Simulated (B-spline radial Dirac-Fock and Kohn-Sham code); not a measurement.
Ra⁵⁹⁺: scattering cross sections and density moments

System: the Ra⁵⁹⁺ ion in the configuration [Ar] 3d10 4s1.

Calculated with a B-spline atomic structure program, using Dirac-Fock densities.

| Item | Value |
| --- | --- |
| Sum of ⟨r⟩ | 3.442 bohr |
| Sum of ⟨r²⟩ | 0.5921 bohr² |
| Sum of ⟨1/r⟩ | 594.22 per bohr |
| Langevin diamagnetic susceptibility | -0.469 × 10⁻⁶ cm³/mol |
| Lamb shielding (α²/3)Σ⟨1/r⟩ | 10550 ppm |

Coherent scattering is the Thomson cross section weighted by f₀², without anomalous dispersion; incoherent scattering is Klein-Nishina weighted by S. The Lamb formula is the non-relativistic shielding expression. Electron correlation is left out. A dash stands where the photon energy is too low for the impulse approximation behind that column.

```
hν (keV)  coherent (b)  incoherent (b)  incoherent per electron (b)
       1         558.9               –                            –
       2         557.3               –                            –
       5         546.1               –                            –
      10         509.3               –                            –
 17.4793         429.3           1.964                       0.0677
      30         294.0           3.946                        0.136
     100         59.99           8.931                        0.308
     500         3.663           7.796                        0.269
```

Incoherent scattering overtakes coherent scattering between 100 and 500 keV.
